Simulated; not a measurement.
Saddle point of CH₆GaNO, singlet (CH₆GaNO ([CH3][Ga]([NH2])[OH]) → CH₄GaN ([CH3][Ga][NH]) + H₂O (still joined by a long Ga–O bond); bonds formed: O2–H4; bonds broken: N3–H4; bonds weakened to dative contacts: Ga1–O2), PBE0-D4/def2-TZVP structure:

```
10
angstrom
Ga -0.0491 0.4384 -0.1017
O -1.0248 -1.3050 -0.6850
N -0.9543 0.9272 -1.5132
H -1.3034 -0.4991 -1.3852
C 1.0851 0.1851 1.4448
H -0.5456 -1.9979 -1.1466
H -1.1152 1.8647 -1.8478
H 1.8792 -0.5259 1.2110
H 0.4918 -0.2152 2.2681
H 1.5363 1.1275 1.7553
```

Energies are electronic, without zero-point energy. Barriers and step energies count from the start structure reached by relaxing down the imaginary mode; all methods use the PBE0-D4 structures, on which another method's saddle can fall below an end. Program: an electronic-structure code. Basis: def2-TZVPP, with def2-QZVPP for the basis limit. Cores are frozen in the correlated methods. Filled d shells of the heavier atoms are correlated. The def2 sets are not built for correlating such inner shells, so the correlated values are less sure here. B3LYP uses VWN-RPA correlation. Extrapolation: Hartree–Fock as exp(−7.88 √X), correlation as X^−2.97.

```
      method  barrier (kcal/mol)  step energy (kcal/mol)
       SPW92                   ?                   44.29
      PBE-D4               46.40                   45.80
     BLYP-D4               48.04                   46.34
   r2SCAN-D4               50.90                   50.17
      B97M-V               53.45                   51.04
     PBE0-D4               52.31                   51.56
    B3LYP-D4                   ?                   51.05
  r2SCAN0-D4               54.89                   54.08
    BHLYP-D4               59.33                   57.40
CAM-B3LYP-D4               55.08                   54.01
     wB97X-V                   ?                   55.16
     wB97M-V               54.40                   52.88
      B2PLYP               52.92                   51.02
    PBE-QIDH               55.00                   53.89
  RPA on PBE               52.41                   50.14
          HF               69.91                   66.27
         MP2               52.36                   50.65
        CCSD               57.19                   54.99
     CCSD(T)               53.96                   51.92
```

**Question.** Fill in the withheld barriers. (Judge from chemistry; the value comes from the calculation.)

**Answer.** Computed: wB97X-V 56.27; SPW92 42.74; B3LYP-D4 52.70 kcal/mol. Each is the energy of the saddle less that of the start structure, by the same method.

For comparison, the barrier by CCSD(T) at an estimated basis limit (MP2 extrapolated from triple and quadruple zeta, plus CCSD(T) − MP2 in triple zeta) is 53.82 kcal/mol.

No T1 diagnostic of these runs exceeds 0.019.

Labels in which every atom is bracketed show which atoms are joined, not bond orders.

For scale, one of the runs: CCSD(T)/def2-TZVPP, 225 basis functions, launched by `dft run in.yaml --threads 4 --pin off --events-out ev --progress --plain --max-ram 9574MiB`. Time: 2.3 min of wall clock on 4 CPU threads of an Arm Neoverse V1; the host was shared. Peak host memory: 3.8 GiB.
